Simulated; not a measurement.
Values are calculated unless marked as measured or tabulated.
Cs, 55 electrons, occupied as [Xe] 7s1 (not the ground configuration).

Level of theory: Dirac Kohn-Sham, exchange-only PBE, spin-unpolarised, spherical densities, point nucleus (a radial shooting solver on a logarithmic mesh with Libxc functionals).

Energy parts (eV):
| part | energy |
|---|---|
| total | -211901.99 |
| kinetic | 225749.49 |
| electron-nucleus | -515296.71 |
| Hartree | 82805.49 |
| exchange | -5160.26 |

Orbitals (lengths in bohr, moments of r in powers of bohr; <r^-3> diverges for s and p1/2):
orbital  occ.  eigenvalue (eV)      <r^2>      <r^4>      <r>  <r^-3>  small-component weight
1s1/2       2        -35774.74  0.0009249  2.245e-06  0.02611       -                4.12e-02
2s1/2       2        -5610.727    0.01477  0.0003768   0.1117       -                8.86e-03
2p1/2       2        -5278.397    0.01089  0.0002391  0.09403       -                8.90e-03
2p3/2       4        -4926.075    0.01216  0.0002913  0.09992    5925                8.41e-03
3s1/2       2        -1167.352     0.1021    0.01585   0.2987       -                2.66e-03
3p1/2       2        -1028.589    0.09689    0.01496   0.2887       -                2.60e-03
3p3/2       4        -961.0817     0.1047    0.01740   0.3005    1162                2.47e-03
3d3/2       4        -717.3279    0.08711    0.01381   0.2714   187.9                2.35e-03
3d5/2       6        -702.9942    0.08937    0.01447   0.2751   172.7                2.31e-03
4s1/2       2        -221.3605     0.5452     0.4351   0.6948       -                7.89e-04
4p1/2       2        -171.5850     0.5915     0.5282   0.7208       -                7.25e-04
4p3/2       4        -157.8039     0.6375     0.6139   0.7484   237.8                6.83e-04
4d3/2       4         -76.9178     0.8049      1.082   0.8312   30.59                5.41e-04
4d5/2       6         -74.6331     0.8252      1.139   0.8416   27.84                5.30e-04
5s1/2       2         -28.2486      3.425      17.72    1.742       -                1.53e-04
5p1/2       2         -16.1944      4.685      35.19    2.025       -                1.13e-04
5p3/2       4         -14.5635      5.158      42.88    2.124   27.76                1.03e-04
7s1/2       1          -0.8342      176.3      43520    12.62       -                3.40e-06

The highest occupied level is 7s1/2 at -0.834 eV. The density falls to 0.001 e/bohr^3 at r = 4.15 bohr. Summed over all electrons, <r^2> = 228.0 bohr^2, which gives a Langevin (diamagnetic) susceptibility term of -181 x 10^-6 cm^3/mol.

Run time: the run behind this took 0.32 s of wall time on one thread (processor not recorded).
